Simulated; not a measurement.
[In(NMe2)H3]- (C₂H₉InN⁻), relaxed as a singlet with RKS PBE0-D4/def2-SVPD, starting from the GFN2-xTB (ALPB water) geometry. Force threshold 0.02 eV/Å.

In the def2 sets In takes a core potential; there is no spin–orbit coupling.

Start:

```xyz
13

In    1.280   -0.605    1.137
N    -0.226   -0.294   -0.258
C     0.124    0.393   -1.483
C    -1.513    0.149    0.231
H    -0.617    0.173   -2.262
H     1.105    0.040   -1.809
H     0.174    1.490   -1.359
H    -1.731   -0.378    1.163
H    -1.544    1.235    0.431
H    -2.295   -0.083   -0.506
H     2.646   -1.315    0.367
H     0.706   -1.638    2.390
H     1.891    0.833    1.957
```

```tsv
step	energy (eV)	largest force component (eV/Å)	SCF passes
1	-8877.5807	1.317	16
2	-8877.7417	0.665	18
3	-8877.7784	0.307	20
4 (rejected)	-8877.7761	0.237	19
5	-8877.7797	0.233	19
6	-8877.7848	0.008	19
```

Force components are those of the run's own axes.

End:

| atom | x (Å) | y (Å) | z (Å) |
| --- | --- | --- | --- |
| In1 | 1.3451 | -0.6214 | 1.1975 |
| N2 | -0.2273 | -0.3254 | -0.2646 |
| C3 | 0.1336 | 0.3706 | -1.4551 |
| C4 | -1.4828 | 0.1276 | 0.2358 |
| H5 | -0.6232 | 0.2316 | -2.2647 |
| H6 | 1.0976 | 0.0066 | -1.8474 |
| H7 | 0.2341 | 1.4813 | -1.3288 |
| H8 | -1.7659 | -0.4241 | 1.1475 |
| H9 | -1.5098 | 1.2190 | 0.4963 |
| H10 | -2.3049 | -0.0207 | -0.5056 |
| H11 | 2.6908 | -1.3479 | 0.2901 |
| H12 | 0.6349 | -1.6817 | 2.4359 |
| H13 | 1.7778 | 0.9846 | 1.8629 |

By distances, no bond broke or formed. The bond that changes most is In1–N2, from 2.08 to 2.17 Å (atoms count from 1).

No frequencies were taken in this run, so the end may be a saddle point.

It took 23 s on 4 threads of Arm Neoverse V1 on a shared host.
